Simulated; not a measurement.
System: C4H5GeS (charge 0, doublet). It need not be the lowest isomer of its formula. 
Coordinates optimised at B3LYP-D3(BJ)/def2-TZVP:
```xyz
11

Ge    -1.7183     0.0693    -0.0673
C      0.2228     0.2074    -0.0224
C      0.9650     1.3583    -0.1635
C      2.3399     1.0709    -0.0762
C      2.7039    -0.2087     0.1203
S      1.2530    -1.1629     0.2094
H     -2.2469    -0.4948     1.2616
H     -2.2580     1.4899    -0.2900
H     -2.1642    -0.8516    -1.2148
H      0.5399     2.3384    -0.3189
H      3.6764    -0.6601     0.2178
```
Charge 0, spin multiplicity 2.

Total electronic energies in hartree. Cores are frozen in the correlated levels unless marked. UHF or UKS for open shells. Spin-orbit coupling is left out. The frozen core is the preceding noble-gas configuration, with the filled d and f shells of earlier blocks. Non-relativistic. CBS marks a two-point X^-3 extrapolation of the correlation energy; Hartree-Fock from the larger set.

The UHF reference is spin-contaminated (<S^2> 0.38 over the pure value in the largest basis). 

| level | program | energy (Eh) |
|---|---|---|
| HF/def2-QZVPP | unnamed code | -2627.31617 |
| RI-HF/def2-TZVPP | unnamed code | -2627.25649 |
| PBE/def2-TZVPD | unnamed code | -2629.90358 |
| B97M-V/def2-TZVPD | unnamed code | -2630.11341 |
| HSE06/def2-TZVPD | unnamed code | -2629.98752 |
| B2PLYP-D4/def2-TZVPD | unnamed code + dftd4 | -2629.91523 |
| MP2/6-31G* | unnamed code | -2627.53726 |
| CCSD/def2-QZVPP | unnamed code | -2628.29530 |
| CCSD(T)/CBS(def2-TZVPP,def2-QZVPP) | unnamed code | -2628.3923 |

Totals of different functionals don't rank their quality; only differences between species are comparable.
